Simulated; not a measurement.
Input (CAM-B3LYP/def2-TZVPD):

Input:
```yaml
crystal:
  periodic: [false, false, false]
  atoms:
    - {symbol: Te, position_ang: [-0.01161377, -0.05806005, 0.29664959]}
    - {symbol: F, position_ang: [0.40269439, 1.65596319, -0.79263972]}
    - {symbol: N, position_ang: [-0.25377935, -1.49297415, -1.00422763]}
    - {symbol: H, position_ang: [-1.24387820, -1.43372680, -1.26242809]}
basis:
  gaussian:
    orbitals: def2-TZVPD
hamiltonian:
  xc: {name: CAM-B3LYP}
total_charge: -1
output: {forces: true}
```

End of the output:

```
integrals: 0.07 GiB planned
904 factors; their error is unknown
integrals: 0.10 GiB planned
264 factors; integrals over basis functions are off by at most 4.0e-5 eV
mean field: 0.64 GiB planned
mean field evaluation 1: about -11513.0152 eV, gradient 4.7e1 eV
mean field evaluation 2: about -11493.9972 eV, gradient 1.0e2 eV
mean field evaluation 4: about -11517.4358 eV, gradient 4.4e0 eV
mean field evaluation 8: about -11517.5835 eV, gradient 4.3e-1 eV
mean field evaluation 16: about -11517.5837 eV, gradient 2.7e-4 eV
mean field -11517.58367583 eV, -423.2633931882 hartree, gradient 5.3e-5 eV, S^2 0.000000; 0 other end points of the search recorded, 0 dependent functions left out
the calculation of the forces begins
reference -11517.58379999 eV, -423.2633977511 hartree; 21, 21 occupied and 124, 124 virtual orbitals, 904 factors
Total energy: -11517.58379999 eV, -423.2633977511 hartree
Atom 0 at    -0.011614    -0.058060     0.296650 Å, force     0.005184    -0.190043    -0.565076 eV/Å
Atom 1 at     0.402694     1.655963    -0.792640 Å, force    -0.061589    -0.281943     0.164167 eV/Å
Atom 2 at    -0.253779    -1.492974    -1.004228 Å, force    -0.110470     0.527018     0.380413 eV/Å
Atom 3 at    -1.243878    -1.433727    -1.262428 Å, force     0.166875    -0.055032     0.020496 eV/Å
Dipole moment:    -0.222919     0.079185     0.638795 e Å
```
